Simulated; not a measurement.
**Molecular dynamics of C2H3Sn**

Input:

```yaml
crystal:
  periodic: [false, false, false]
  atoms:
    - { symbol: C, position_ang: [-0.4556, -1.862544, -0.172767] }
    - { symbol: C, position_ang: [0.081103, -0.759046, -0.080671] }
    - { symbol: Sn, position_ang: [0.756729, 1.246942, 0.322305] }
    - { symbol: H, position_ang: [-1.154726, -2.658314, -0.209362] }
    - { symbol: H, position_ang: [0.652021, 1.84474, -1.361893] }
    - { symbol: H, position_ang: [-0.454087, 2.096804, 1.377914] }
magnetization:
  spin_polarized: true
  initial_magnetization: 1
basis:
  gaussian: { orbitals: def2-mTZVP }
hamiltonian:
  xc: blyp
  dispersion: d4
md:
  timestep: 3.0
  n_steps: 40
  ensemble: nve
  temperature: 300.0
  initial_velocities: maxwell_boltzmann
  seed: 884577
```

Command:

```bash
$ dft run input.yaml --threads 2 --pin off --max-ram 3072MiB --backend cpu --events-out ev --progress --plain --runs-dir out
```

It goes on from the last frame of an earlier run, with new velocities.

Output, in part (step lines, the closing report, with atoms numbered from 0):

```
md step     0: t =     0.00 fs  T =   300.0 K  F+E_penalty+E_count = -7949.35071918 eV  E_kin = 0.155112 eV  conserved = -7949.19560718 eV  (34 SCF iters)
[... lines left out ...]
Total energy: -7943.00304167 eV, -291.8999778204 hartree
Atom 0 at    -0.894421    -0.124885     0.652151 Å, force     6.713708    -1.938070    -1.991336 eV/Å
Atom 1 at     0.491760    -0.655870     0.168882 Å, force    -6.030976     3.591816     2.094333 eV/Å
Atom 2 at     0.878904     1.602851     0.346334 Å, force    -0.664081    -2.548676    -0.810908 eV/Å
Atom 3 at   -17.249486   -67.170858   -16.234775 Å, force     0.000001    -0.000000    -0.000001 eV/Å
Atom 4 at     1.880973     1.868830    -1.087913 Å, force    -0.083765     0.324023     0.634660 eV/Å
Atom 5 at     0.359086     2.735793     1.496471 Å, force     0.065114     0.570907     0.073251 eV/Å
Dipole moment:     0.526825     0.950946     0.018531 e Å
```

The steps, from the saved trajectory:

```
time (fs)  T (K)  potential energy less start (eV)  conserved less start (meV/atom)
      0.0    300                             0.000                             0.00
      3.0    196                             0.117                            10.56
      6.0    237                             0.119                            14.51
      9.0    371                             0.096                            22.13
     12.0    376                             0.031                            11.72
     15.0    520                             0.157                            45.19
     18.0    311                             0.805                           135.21
     21.0   1070                             0.060                            76.36
     24.0  10419                             3.389                          1436.87
     27.0  54857                             6.549                          5792.87
     30.0  55720                             5.288                          5657.00
     33.0  54991                             5.870                          5691.28
     36.0  53397                             6.873                          5721.11
     39.0  55423                             5.630                          5688.42
     42.0  56134                             5.092                          5660.01
     45.0  55867                             5.582                          5718.65
     48.0  57038                             4.861                          5699.43
     51.0  54913                             6.124                          5726.81
     54.0  53319                             6.962                          5729.24
     57.0  53232                             7.003                          5728.49
     60.0  54479                             6.330                          5723.76
     63.0  55589                             5.553                          5689.84
     66.0  53227                             7.126                          5748.56
     69.0  54546                             5.787                          5639.08
     72.0  54648                             5.946                          5674.24
     75.0  53258                             6.740                          5686.99
     78.0  53097                             6.824                          5687.02
     81.0  54476                             6.094                          5684.20
     84.0  55908                             5.117                          5644.64
     87.0  54178                             6.576                          5738.84
     90.0  55822                             5.037                          5623.95
     93.0  54920                             5.746                          5664.50
     96.0  53235                             6.667                          5672.75
     99.0  53005                             6.786                          5672.71
    102.0  54230                             6.108                          5665.38
    105.0  54955                             5.519                          5629.57
    108.0  53709                             6.780                          5732.37
    111.0  56105                             4.972                          5637.56
    114.0  55434                             5.533                          5673.24
    117.0  54052                             6.298                          5681.62
    120.0  53925                             6.348                          5679.04
```

The run went to its last step. The conserved energy changed by up to 5800 meV per atom, so the integration failed: the time step of 3 fs is too long for the fastest motions that this run met, and the later frames carry no physical meaning.

Parted: C1–H4 1.06 → 71.05 Å. Joined: C1–Sn3 3.37 → 2.49 Å. It ends as C2H2Sn + H. Pairs count as bonded within 1.25 times the sum of covalent radii (0.12 Å more for H–H).

Last frame:

```xyz
6
Properties=species:S:1:pos:R:3
C -0.894 -0.125 0.652
C 0.492 -0.656 0.169
Sn 0.879 1.603 0.346
H -17.250 -67.171 -16.235
H 1.881 1.869 -1.088
H 0.359 2.736 1.496
```

The run took 2.7 min on 2 threads of Arm Neoverse N1 (shared host), peak memory 0.18 GiB.
